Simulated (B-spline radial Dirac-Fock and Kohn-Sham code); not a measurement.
## Binding energies of Fm⁶²⁺

System: Fm⁶²⁺, 1s2 2s2 2p6 3s2 3p6 3d10 4s2 4p6 4d2; nuclear rms radius 5.8852 fm (A = 257).

The run's input, task.json:

```json
{"items": [{
  "Z": 100,
  "q": 62,
  "cfg": [[1, 0, 2], [2, 0, 2], [2, 1, 6], [3, 0, 2], [3, 1, 6], [3, 2, 10], [4, 0, 2], [4, 1, 6], [4, 2, 2]],
  "A": 257,
  "rrms": 5.8852,
  "do": ["binding"]
}]}
```

Command: `python xray_run.py task.json out`

The computed values come from a radial finite-basis atomic code: ΔSCF Dirac-Fock with Breit, self-energy and vacuum polarisation, finite nucleus, configuration average. No correlation. Energies are counted from the vacuum level.

All terms are in eV, carry their sign (relaxation lowers the binding energy) and add up to the binding energy; ⟨r⟩ is the mean radius of the orbital in the initial state.

```
  subshell  −ε (Koopmans)  relaxation    Breit      QED  binding energy  ⟨r⟩ (bohr)
    K (1s)       146740.9      -71.87  -649.10  -346.26        145673.6       0.012
   L1 (2s)        31495.4      -28.25   -86.17   -60.79         31320.2       0.049
L2 (2p1/2)        30566.9      -34.30  -140.61    -7.55         30384.4       0.040
L3 (2p3/2)        24705.8      -26.95   -70.40    -8.59         24599.9       0.051
   M1 (3s)        10843.8       -6.95   -19.39   -14.64         10802.9       0.128
M2 (3p1/2)        10430.2       -8.10   -31.19    -2.31         10388.6       0.119
M3 (3p3/2)         8993.5       -6.07   -15.19    -2.54          8969.7       0.138
M4 (3d3/2)         8371.2       -8.24   -13.74     0.88          8350.1       0.119
M5 (3d5/2)         8094.6       -7.46    -9.43     0.23          8077.9       0.124
   N1 (4s)         5108.7       -1.01    -6.46    -4.83          5096.4       0.258
N2 (4p1/2)         4910.2       -1.18   -10.07    -0.73          4898.2       0.252
N3 (4p3/2)         4428.7       -0.88    -4.85    -0.87          4422.1       0.280
 N4,5 (4d)         4107.0       -0.97    -3.28     0.13          4102.9       0.274
```

For the deepest level, K (1s), the Breit terms make up -0.446 % of the binding energy, QED -0.238 % and orbital relaxation -0.049 %.

Spin-orbit splittings: 2p 5784.5 eV, 3p 1418.9 eV, 3d 272.2 eV, 4p 476.1 eV.

Going to the tabulated ground configuration of the next ion removes an electron from N4,5 (4d), computed at 4102.9 eV. NIST lists 4160 ± 15 eV as the ionisation energy of this species (theoretical), +57.10 eV from the computed value. Where a p, d or f shell is open in either ion the computed value averages over both j values and all terms, while the table refers to the lowest levels; that difference holds spin-orbit splitting (largest in heavy or highly charged ions), term energies where several electrons share open shells, and correlation, and it can reach 10 % or more.
